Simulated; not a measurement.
Ag(CO)Cl (AgCClO). Charge 0, multiplicity 3. Geometry PBE-D4/def2-TZVP, that of the neutral singlet; atoms count from 1.

```xyz
4

Ag    0.102    0.676    0.150
C    -0.180   -1.212   -0.276
O    -0.346   -2.312   -0.521
Cl    0.424    2.849    0.647
```

In the def2 sets Ag takes a core potential; there is no spin–orbit coupling. At PBE0-D4/def2-TZVP a singlet of charge 0 lies 4.57 eV below the triplet at the same geometry.

Question: Estimate the Mulliken populations from the PBE0/def2-TZVP orbitals of the program.

Answer: 
```
atom  charge (e)  spin (α − β)  d electrons
 Ag1        0.48          0.90         9.48
  C2       -0.19          0.53            –
  O3       -0.07          0.20            –
 Cl4       -0.22          0.37            –
```
Mulliken values and Mayer orders depend strongly on the basis.

Question: Where does the spin sit?

Answer: Summed by element: Ag 0.90, C 0.53, O 0.20, Cl 0.37, of 2 unpaired in all. Largest on single atoms: Ag1 0.90, C2 0.53, Cl4 0.37.

Question: And the Mayer bond orders between bonded heavy atoms (over 0.3)?

Answer: Ag1–C2 1.01 (1.96 Å); Ag1–Cl4 0.98 (2.25 Å); C2–O3 2.20 (1.14 Å).
